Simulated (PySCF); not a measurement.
Point groups of optimised structures. Theory: PBE0/pcSseg-1 in PySCF (dipole) on a GFN2-xTB geometry, gas phase. The symmetry is that of the one conformer found, every atom within 0.08 Å of its image; none is proved a minimum here.

(1) Point group, rotor type and polarity of `[CH3:1][c:2]1[cH:3][cH:4][cH:5][o:6]1` with H–C1–C2–C3 0° (nearest H)?

(2) Point group, rotor type and polarity of `[O:1]=[CH:2][c:3]1[cH:4][cH:5][n:6][n:7][c:8]1[F:9]` with O1–C2–C3–C4 0°?

(3) Point group, rotor type and polarity of `[CH2:1]=[CH:2][C:3](=[O:4])[CH:5]=[CH2:6]` with C1–C2–C3–O4 0°, C2–C3–C5–C6 180°?

Results:

(1) Cs; asymmetric top; symmetry number 1; 2 operations, which sort the 12 atoms into 11 sets; dipole 0.60 D, in the ab plane, which is the mirror; heavy atoms equivalent by symmetry: none.

(2) Cs; asymmetric top; symmetry number 1; 2 operations, which sort the 12 atoms into 12 sets; dipole 1.89 D, in the ab plane, which is the mirror.

(3) C2v; near-prolate asymmetric top; symmetry number 2; 4 operations, which sort the 12 atoms into 7 sets; dipole 2.51 D, along b, the twofold axis; A, B, C = 10360, 2312, 1890 MHz; heavy atoms equivalent by symmetry: C1/C6, C2/C5.

Cost: 3 timed runs behind this (PBE0/pcSseg-1 NMR shielding; inputs of 12 atoms) took 11 to 51 s of wall time each, on one thread of Intel Xeon at 2.7 GHz (where recorded). Some hosts were shared, so the times are rough.
